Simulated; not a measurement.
Q: Es4+, 95 electrons, occupied as [Rn] 5f9. Method: Dirac Kohn-Sham, BLYP, spin-unpolarised, spherical densities, point nucleus; open shells are shared between the two j in proportion to 2j + 1; computed with a radial shooting solver on a logarithmic mesh with Libxc functionals. Some entries of the table are withheld. Estimate them.

| orbital | occ. | eigenvalue (eV) | <r> (bohr) | <r^2> (bohr^2) |
|---|---|---|---|---|
| 1s1/2 | 2 | -139030.4 | 0.01216 | 0.0002104 |
| 2s1/2 | 2 | -26753.35 | 0.05020 | (1) |
| 2p1/2 | 2 | -25843.43 | 0.04023 | 0.002075 |
| 2p3/2 | 4 | -20284.57 | 0.05148 | 0.003233 |
| 3s1/2 | 2 | -6941.760 | 0.1313 | 0.01990 |
| 3p1/2 | 2 | -6531.026 | 0.1228 | 0.01775 |
| 3p3/2 | 4 | -5225.412 | 0.1430 | 0.02379 |
| 3d3/2 | 4 | -4600.148 | 0.1227 | 0.01768 |
| 3d5/2 | 6 | -4347.842 | 0.1285 | 0.01926 |
| 4s1/2 | 2 | -1876.048 | 0.2835 | 0.09092 |
| 4p1/2 | 2 | -1687.656 | 0.2808 | 0.08993 |
| 4p3/2 | 4 | -1334.797 | 0.3193 | 0.1159 |
| 4d3/2 | 4 | -1043.048 | 0.3133 | 0.1130 |
| 4d5/2 | 6 | -980.1868 | 0.3243 | 0.1209 |
| 4f5/2 | 6 | (2) | (3) | 0.1100 |
| 4f7/2 | 8 | (4) | (5) | 0.1137 |
| 5s1/2 | 2 | -465.6329 | 0.5774 | 0.3729 |
| 5p1/2 | 2 | -388.6452 | 0.5956 | 0.3986 |
| 5p3/2 | 4 | -297.7498 | 0.6762 | 0.5133 |
| 5d3/2 | 4 | -186.3399 | 0.7394 | 0.6207 |
| 5d5/2 | 6 | -172.8018 | 0.7666 | 0.6671 |
| 6s1/2 | 2 | -102.0174 | 1.248 | 1.736 |
| 6p1/2 | 2 | -78.3368 | 1.371 | 2.105 |
| 6p3/2 | 4 | -62.5438 | 1.595 | 2.845 |
| 5f5/2 | 3.85714 | -50.7430 | 1.042 | (6) |
| 5f7/2 | 5.14286 | -48.7201 | 1.068 | (7) |
| 6d3/2 | 0 | -35.8648 | 2.104 | 4.994 |
| 6d5/2 | 0 | -34.4811 | 2.186 | 5.382 |
| 7s1/2 | 0 | -34.1243 | 2.767 | 8.462 |
| 7p1/2 | 0 | -27.9394 | 3.107 | (8) |
| 7p3/2 | 0 | -24.7185 | 3.453 | (9) |

A: 
(1) 2s1/2 <r^2> (bohr^2): 0.003063
(2) 4f5/2 eigenvalue (eV): -595.7603
(3) 4f5/2 <r> (bohr): 0.3076
(4) 4f7/2 eigenvalue (eV): -578.4111
(5) 4f7/2 <r> (bohr): 0.3129
(6) 5f5/2 <r^2> (bohr^2): 1.294
(7) 5f7/2 <r^2> (bohr^2): 1.362
(8) 7p1/2 <r^2> (bohr^2): 10.68
(9) 7p3/2 <r^2> (bohr^2): 13.21

Timing: the calculation behind this took 0.23 s on one thread (processor not recorded).
